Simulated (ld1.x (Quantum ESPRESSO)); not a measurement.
**Pseudopotential generation for francium (Fr): PAW, LDA (PZ), scalar-relativistic.**

The input file (ld1.x (Quantum ESPRESSO) 7.5):

```
&input
   title='Fr', zed=87., rel=1, dft='PZ', iswitch=3,
   config='[Rn] 5f-2 6d0 7s1 7p0',
   nld=4, rlderiv=4.90, eminld=-4.0, emaxld=5.0, deld=0.02
 /
 &inputp
   pseudotype=3, lpaw=.true., tm=.true., lloc=-2, rcloc=4.20,
   nlcc=.true., rcore=1.95,
   which_augfun='BESSEL', rmatch_augfun=2.00,
   file_pseudopw='Fr.UPF', file_wfcaegen='ae.wfc', file_wfcncgen='nc.wfc', file_beta='beta', file_chi='chi', file_wfcusgen='us.wfc'
 /
8
6S  1  0   2.00   0.00  2.45  3.40  0.0
7S  2  0   1.00   0.00  2.45  3.40  0.0
6P  2  1   6.00   0.00  4.05  4.50  0.0
7P  3  1   0.00   0.00  4.05  4.50  0.0
6D  3  2   0.00   0.00  3.30  4.50  0.0
6D  3  2   0.00   0.60  3.30  4.50  0.0
5F  4  3  -2.00  -0.10  3.25  3.80  0.0
5F  4  3  -2.00   0.65  3.25  3.80  0.0
 &test
   configts(1)='6s2 6p6 6d0 7s1 7p0'
 /
```

Command:

```bash
ld1.x < Fr.in > Fr.out
```

The program printed (shortened: banner, matrices, multipoles, cross overlaps and the repeated all-electron block are left out):

```
Program LD1 v.7.5
     --------------------------- All-electron run ----------------------------

     Fr
     scalar relativistic calculation

     atomic number is 87.00
     dft =PZ   lsd =0 sic =0 latt =0  beta=0.20 tr2=1.0E-14
     Exchange-correlation= PZ
                           (   1   1   0   0   0   0   0)
     mesh =1287 r(mesh) = 100.39294 a.u. xmin = -7.00 dx = 0.01250
     1 Ry =  13.60569312 eV, c = 137.03599908

     n l     nl                  e(Ry)          e(Ha)          e(eV)
     1 0     1S 1( 2.00)     -7448.5835     -3724.2918   -101343.1413
     2 0     2S 1( 2.00)     -1362.7170      -681.3585    -18540.7087
     2 1     2P 1( 6.00)     -1151.8511      -575.9255    -15671.7321
     3 0     3S 1( 2.00)      -336.1155      -168.0577     -4573.0839
     3 1     3P 1( 6.00)      -276.7225      -138.3612     -3765.0009
     4 0     4S 1( 2.00)       -81.2566       -40.6283     -1105.5526
     4 1     4P 1( 6.00)       -61.8218       -30.9109      -841.1278
     3 2     3D 1(10.00)      -220.7834      -110.3917     -3003.9111
     5 0     5S 1( 2.00)       -16.3112        -8.1556      -221.9256
     5 1     5P 1( 6.00)       -10.5517        -5.2759      -143.5634
     4 2     4D 1(10.00)       -40.8033       -20.4017      -555.1575
     6 0     6S 1( 2.00)        -2.1091        -1.0545       -28.6953
     5 2     5D 1(10.00)        -4.2407        -2.1203       -57.6974
     4 3     4F 1(14.00)       -17.9704        -8.9852      -244.4993
     6 1     6P 1( 6.00)        -0.9071        -0.4535       -12.3411
     6 2     6D 1( 0.00)        -0.0230        -0.0115        -0.3136
     7 0     7S 1( 1.00)        -0.1717        -0.0859        -2.3363
     7 1     7P 1( 0.00)        -0.0478        -0.0239        -0.6504

     final scf error:  2.8E-15 reached in  26 iterations

     Etot =  -48492.206655 Ry,  -24246.103328 Ha, -659770.082607 eV

     Ekin =   55862.171013 Ry,   27931.085507 Ha,  760043.555992 eV
     Encl = -121872.787472 Ry,  -60936.393736 Ha,-1658163.746392 eV
     Eh   =   18349.328891 Ry,    9174.664445 Ha,  249655.337902 eV
     Exc  =    -830.919087 Ry,    -415.459544 Ha,  -11305.230109 eV

     normalization and overlap integrals

     s(1S/1S) =  1.000000  <r> =   0.0148  <r2> =    0.0003  r(max) =   0.0090
     s(2S/2S) =  1.000000  <r> =   0.0622  <r2> =    0.0046  r(max) =   0.0528
     s(2P/2P) =  1.000000  <r> =   0.0572  <r2> =    0.0040  r(max) =   0.0443
     s(3S/3S) =  1.000000  <r> =   0.1605  <r2> =    0.0295  r(max) =   0.1491
     s(3P/3P) =  1.000000  <r> =   0.1636  <r2> =    0.0311  r(max) =   0.1491
     s(4S/4S) =  1.000000  <r> =   0.3503  <r2> =    0.1384  r(max) =   0.3317
     s(4P/4P) =  1.000000  <r> =   0.3754  <r2> =    0.1600  r(max) =   0.3531
     s(3D/3D) =  1.000000  <r> =   0.1484  <r2> =    0.0258  r(max) =   0.1220
     s(5S/5S) =  1.000000  <r> =   0.7491  <r2> =    0.6276  r(max) =   0.7023
     s(5P/5P) =  1.000000  <r> =   0.8473  <r2> =    0.8070  r(max) =   0.7859
     s(4D/4D) =  1.000000  <r> =   0.3916  <r2> =    0.1766  r(max) =   0.3576
     s(6S/6S) =  1.000000  <r> =   1.7578  <r2> =    3.4669  r(max) =   1.5826
     s(5D/5D) =  1.000000  <r> =   1.0347  <r2> =    1.2230  r(max) =   0.9131
     s(4F/4F) =  1.000000  <r> =   0.3972  <r2> =    0.1864  r(max) =   0.3156
     s(6P/6P) =  1.000000  <r> =   2.2604  <r2> =    5.8109  r(max) =   1.9330
     s(6D/6D) =  1.000000  <r> =   6.5690  <r2> =   54.6863  r(max) =   4.3562
     s(7S/7S) =  1.000000  <r> =   5.3821  <r2> =   32.9705  r(max) =   4.5226
     s(7P/7P) =  1.000000  <r> =   8.1932  <r2> =   76.8715  r(max) =   6.8318

     ------------------------ End of All-electron run ------------------------

     --------------------- Generating PAW atomic setup --------------------

      Generating local potential from pseudized AE potential:
      Matching radius rcloc =   4.2000
      Enforcing V''(0)=0 (lloc=-2)

      Local pseudo, rcloc= 4.196 Estimated cut-off energy=     1.87 Ry

      Computing core charge for nlcc:

       r > 1.96 : true rho core
       r < 1.96 : rho core = a sin(br)/r    a=   1.29  b=   1.43

      Integrated core pseudo-charge :   2.08
      Wfc-us  6S rcutus= 3.435  Estimated cut-off energy=     4.92 Ry
      Wfc-us  7S rcutus= 3.435  Estimated cut-off energy=    10.00 Ry
      Wfc-us  6P rcutus= 4.523  Estimated cut-off energy=     4.33 Ry
      Wfc-us  7P rcutus= 4.523  Estimated cut-off energy=     8.13 Ry
      Wfc-us  6D rcutus= 4.523  Estimated cut-off energy=     5.43 Ry
      Wfc-us  6D rcutus= 4.523  Estimated cut-off energy=     9.51 Ry
      Wfc-us  5F rcutus= 3.797  Estimated cut-off energy=     9.73 Ry
      Wfc-us  5F rcutus= 3.797  Estimated cut-off energy=    11.61 Ry

     Required augmentation: BESSEL   radius:    2.000000
     Suggested rho cutoff for augmentation:  38.38 Ry

     Estimated PAW energy = -860.564977 Ryd

     ------------------- End of pseudopotential generation -------------------

     Computing logarithmic derivative in   4.90552
     Computing logarithmic derivative in   4.90552
     Computing the partial wave expansion
     R is outside the sphere for l=    0 j= 0.00
     R is outside the sphere for l=    0 j= 0.00
     R is outside the sphere for l=    1 j= 0.00
     R is outside the sphere for l=    1 j= 0.00
     R is outside the sphere for l=    2 j= 0.00
     R is outside the sphere for l=    2 j= 0.00
     R is outside the sphere for l=    3 j= 0.00
     R is outside the sphere for l=    3 j= 0.00

     ---------------------- Testing the pseudopotential ----------------------

     Fr
     scalar relativistic calculation

     atomic number is 87.00   valence charge is  9.00
     dft = SLA  PZ   NOGX NOGC   lsd =0 sic =0 latt =0  beta=0.20 tr2=1.0E-14
     mesh =1287 r(mesh) = 100.39294 xmin = -7.00 dx = 0.01250

     n l     nl             e AE (Ry)        e PS (Ry)    De AE-PS (Ry)
     1 0     6S   1( 2.00)       -2.10907       -2.10906       -0.00001
     2 1     6P   1( 6.00)       -0.90706       -0.90705       -0.00001
     3 2     6D   1( 0.00)       -0.02305       -0.02304       -0.00000
     2 0     7S   1( 1.00)       -0.17172       -0.17172       -0.00000
     3 1     7P   1( 0.00)       -0.04780       -0.04780       -0.00000

     eps = 9.6E-17  iter =  6

     Etot =  -48492.206655 Ry,  -24246.103328 Ha, -659770.082607 eV
     Etotps =  -860.564977 Ry,    -430.282488 Ha,  -11708.582984 eV

     Ekin =      86.730130 Ry,      43.365065 Ha,    1180.023531 eV
     Encl =    -146.968123 Ry,     -73.484061 Ha,   -1999.603176 eV
     Ehrt =      30.592138 Ry,      15.296069 Ha,     416.227239 eV
     Ecxc =    -830.919122 Ry,    -415.459561 Ha,  -11305.230578 eV
     (Ecc =      -1.407401 Ry,      -0.703700 Ha,     -19.148662 eV)

     ---------------------- End of pseudopotential test ----------------------
```

Generation and configuration tests took about 1.5 s on one core of a shared server CPU.
